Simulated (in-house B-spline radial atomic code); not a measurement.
# Binding energies in Bk X (Bk9+)

NIST's tabulated ground configuration is [Xe] 4f14 5d10 5f6 6s2 6p2; each binding energy is the energy of the ion with one electron taken from that subshell, relaxed, less that of the parent. Computed with a radial B-spline atomic code at the basis-set limit: Dirac-Hartree-Fock, average of configuration, Fermi nucleus of rms radius 5.81532 fm. Energies include first-order Breit, QED and recoil terms.

| subshell | X-ray name | binding energy (eV) | -ε (eV) | relaxation (eV) |
| --- | --- | --- | --- | --- |
| 2s | L1 | 25413.8 | 25603.2 | 62.4 |
| 3s | M1 | 6701.2 | 6762.9 | 34.3 |
| 3d3/2 | M4 | 4502.4 | 4548.4 | 36.0 |
| 4s | N1 | 1901.3 | 1923.1 | 14.9 |
| 4d3/2 | N4 | 1105.6 | 1120.7 | 13.5 |
| 4d5/2 | N5 | 1048.9 | 1062.7 | 12.9 |
| 5s | O1 | 548.6 | 555.2 | 4.9 |
| 5d3/2 | O4 | 275.3 | 278.7 | 3.1 |
| 5d5/2 | O5 | 263.4 | 266.3 | 2.9 |
| 6s | P1 | 181.4 | 182.5 | 0.7 |
| 6p | - | 145.2 | 145.8 | 0.5 |
| 5f | - | 136.6 | 138.1 | 1.6 |

Relaxation = -ε minus the binding energy without Breit, QED and recoil terms.

Task: What does it cost to remove both a 4d5/2 and a 6p electron?

Result: 1213.2 eV, which is 19.11 eV more than the two single binding energies together.

Task: What does it cost to remove both a 5d5/2 and a 5f electron?

Result: 422.23 eV, which is 22.21 eV more than the two single binding energies together.

Time and hardware: 38 timed runs behind this took 0.99 to 1.6 s of wall time each (median 1.1 s), on one thread (processor not recorded).
